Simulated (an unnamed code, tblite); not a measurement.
Cost and result up the ladder for GaEt2Br (C4H10BrGa) (16 atoms). The state is a singlet with charge 0. Geometry: r2SCAN-D4/def2-SVP.

```xyz
16

Ga   -0.097   -0.074   -0.122
C    -0.896    1.528    0.697
C    -2.146    2.081    0.015
H    -0.097    2.291    0.755
H    -1.106    1.257    1.750
H    -2.541    2.963    0.546
H    -1.943    2.384   -1.025
H    -2.951    1.330   -0.029
C     1.591   -1.005    0.280
C     1.834   -2.313   -0.469
H     1.616   -1.158    1.376
H     2.398   -0.275    0.077
H     2.806   -2.761   -0.201
H     1.054   -3.059   -0.249
H     1.825   -2.164   -1.561
Br   -1.347   -1.024   -1.840
```

The unnamed code on 2 threads of AMD EPYC 7R13 on a shared host and a share (18 GiB) of an NVIDIA H100 80GB HBM3; xTB runs through tblite. Times are rough, summed over both states, and most runs start from the orbitals of an earlier one. PBE0-D4/def2-TZVP serves as the yardstick here, not as an exact answer. The other state is a triplet.

The xTB rows come from tblite.

xTB has no spin-polarisation term.

| level | functions | wall time | vertical triplet (eV) | difference from PBE0-D4/def2-TZVP (eV) |
| --- | --- | --- | --- | --- |
| GFN2-xTB | 44 | – | 4.42 | -0.27 |
| GFN1-xTB | 54 | – | 5.33 | 0.64 |
| PBE-D4/def2-TZVP | 280 | 27 s | 4.31 | -0.38 |
| r2SCAN-D4/def2-TZVP | 280 | 28 s | 4.39 | -0.30 |
| PBE0-D4/def2-TZVP (with forces) | 280 | 34 s | 4.69 | 0.00 |
